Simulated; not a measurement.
Harmonic frequencies (cm⁻¹) at PBE0-D4/def2-TZVP from the program: 46, 84, 114, 322, 354, 435, 463, 543, 579, 657, 728, 872, 930, 935, 943, 2148, 2209, 2218, 2218, 2230, 2234.

Q: Which molecule is it?
A. `O[SiH]1CN1`
B. `BOC=C`
C. `NB[SiH2]Cl`
D. `[SiH3][SiH2][TeH]`

A: D.

Wall times of runs on species here: PBE0-D4/def2-TZVP vibrational analysis (4 runs), 33 s to 3.1 min each. They ran on 2 to 4 threads of Arm Neoverse V1 or Arm Neoverse V2 (where recorded). Some shared hosts; development build.
